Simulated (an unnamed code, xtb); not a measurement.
# CH2AgBrSi: 7 structures ranked

7 gas-phase structures of CH2AgBrSi, found in a search over its isomers (lower ones may exist). Each was relaxed with GFN2-xTB; where two conformers were screened, the lower at r2SCAN-D4/def2-SVP is listed:

A. a triplet given by its coordinates
B. `Br/[SiH]=[CH]/[Ag]`, a singlet
C. `BrC[Si][Ag]`, a singlet
D. a singlet given by its coordinates
E. `Br/C=[SiH]\[Ag]`, a singlet
F. `Br/[SiH]=[CH]\[Ag]`, a singlet
G. `C=[Si](Br)[Ag]`, a singlet

D (Å):

```xyz
6

C     0.6342    1.9281    1.2122
Ag    1.1004    0.7119   -0.5470
Br   -2.5555    1.8163    0.6763
Si   -0.6562    0.5840    1.2624
H     1.5054    1.8217    1.8601
H     0.3754    2.9727    1.0516
```

Close contacts (Å): C1–Ag2 2.19, C1–Si4 1.86, Ag2–Si4 2.53, Br3–Si4 2.34, C1–H5 1.09, C1–H6 1.09.

A (Å):

```json
{"atom": "C", "x (Å)": "0.6184", "y (Å)": "2.1855", "z (Å)": "1.7061"}
{"atom": "Ag", "x (Å)": "0.4152", "y (Å)": "0.1888", "z (Å)": "-1.5941"}
{"atom": "Br", "x (Å)": "-2.3658", "y (Å)": "1.5639", "z (Å)": "0.7187"}
{"atom": "Si", "x (Å)": "-0.0595", "y (Å)": "0.7673", "z (Å)": "0.7292"}
{"atom": "H", "x (Å)": "1.1150", "y (Å)": "2.0658", "z (Å)": "2.6534"}
{"atom": "H", "x (Å)": "0.6861", "y (Å)": "3.1790", "z (Å)": "1.2878"}
```

Close contacts (Å): C1–Si4 1.85, Ag2–Si4 2.44, Br3–Si4 2.44, C1–H5 1.08, C1–H6 1.08.

Q: Estimate their order in r2SCAN-D4/def2-SVP energy at these geometries, lowest first.

A: Calculated order at r2SCAN-D4/def2-SVP: D (0.0), G (9.3), B (99.1), A (102.9), F (105.9), E (137.7), C (148.5) kJ/mol. Less than 1 kcal/mol parts B and A; A and F, so the order within those pairs means little. CCSD(T)/def2-SVP + ΔMP2/def2-TZVPP after further relaxation puts G lowest instead.

Energies above the lowest of each column, in kJ/mol; the last columns are at BLYP-D3(BJ)/def2-SVP geometries and were run for some of them only (a dash: not run or not comparable):

```tsv
structure	GFN2-xTB	HF/STO-3G	r2SCAN-D4/def2-SVP	BLYP-D3(BJ)/def2-SVP	CCSD(T)/def2-SVP + ΔMP2/def2-TZVPP
D	31.7	97.2	0.0	6.4	8.9
G	0.0	205.9	9.3	0.0	0.0
B	112.8	224.6	99.1	–	–
A	–	0.0	102.9	–	–
F	101.9	234.4	105.9	–	–
E	123.3	314.5	137.7	–	–
C	85.5	251.4	148.5	–	–
```

CCSD(T)/def2-SVP + ΔMP2/def2-TZVPP puts G lowest of those it was run on; HF/STO-3G picks A, r2SCAN-D4/def2-SVP picks D. CCSD(T)/def2-SVP + ΔMP2/def2-TZVPP orders those it was run on as G (0.0), D (8.9) kJ/mol. Some further structures that were screened fall inside this span and aren't listed. Flexible structures stand in one conformer each, not always the lowest. Frequencies (BLYP-D3(BJ)/def2-SVP) were run for D, G alone. GFN2-xTB has no spin polarisation and isn't compared across spin states. Open shells are spin-unrestricted, some with notable spin contamination. Atoms past krypton carry core potentials in the def2 sets, without spin–orbit terms. ΔMP2 is the change of the MP2 energy from the smaller to the larger basis.

Over these structures GFN2-xTB departs from r2SCAN-D4/def2-SVP by 21.3 kJ/mol on average once a common shift is removed. The r2SCAN-D4/def2-SVP energy: about 2.3 s on a shared host (unnamed code).

Hardware for the timed run behind this: 2 threads of Arm Neoverse V1. The machine was shared, and the unnamed code was a development build.
